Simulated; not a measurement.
H5AsFIn (SMILES [AsH3].[F][InH2]), singlet, at a GFN2-xTB geometry (such geometries of metal compounds can be far from the true shape) (all electrons, no relativity), with bond 2-1 at 2.4 times its length; CASSCF(2,4)/STO-3G run with an electronic-structure code.

The program was given this input:
Input:
```yaml
crystal:
  periodic: [false, false, false]
  atoms:
    - {symbol: In, position_ang: [-0.76178177, 0.04788394, 0.86790399]}
    - {symbol: H, position_ang: [0.92953425, -1.79252318, 4.04934569]}
    - {symbol: H, position_ang: [-2.30979987, -0.12973976, 0.22549851]}
    - {symbol: F, position_ang: [0.07630247, 1.77692741, 0.42818829]}
    - {symbol: As, position_ang: [1.03449202, -0.51149037, -1.31173244]}
    - {symbol: H, position_ang: [2.29956994, 0.13207965, -0.86894077]}
    - {symbol: H, position_ang: [0.79195958, 0.57664239, -2.29541294]}
    - {symbol: H, position_ang: [1.77768467, -1.31950748, -2.34846951]}
basis:
  gaussian:
    orbitals: STO-3G
hamiltonian:
  xc: hf
magnetization: {spin_polarized: false}
correlation: {active_space: {window: {electrons: 2, orbitals: 4}}}
```

Q: Write the output that the program gives for this input, abridged.

A: 
```
Functional definition: HF
688 factors; integrals over basis functions are off by at most 4.2e-5 eV
mean field evaluation 1: about -217488.4438 eV, gradient 1.9e1 eV
mean field evaluation 2: about -217488.4631 eV, gradient 1.9e1 eV
mean field evaluation 4: about -217491.4313 eV, gradient 7.9e0 eV
mean field evaluation 8: about -217494.0480 eV, gradient 3.5e0 eV
mean field evaluation 16: about -217494.1781 eV, gradient 5.4e-6 eV
mean field -217494.17810892 eV, -7992.7636226541 hartree, gradient 5.4e-6 eV, S^2 0.000000; 1 other end points of the search recorded, 0 dependent functions left out
reference -217494.17810892 eV, -7992.7636226541 hartree; 48, 48 occupied and 7, 7 virtual orbitals, 688 factors
state -217498.85334529 eV, -7992.9354344216 hartree
Total energy: -217498.85334529 eV, -7992.9354344216 hartree
```
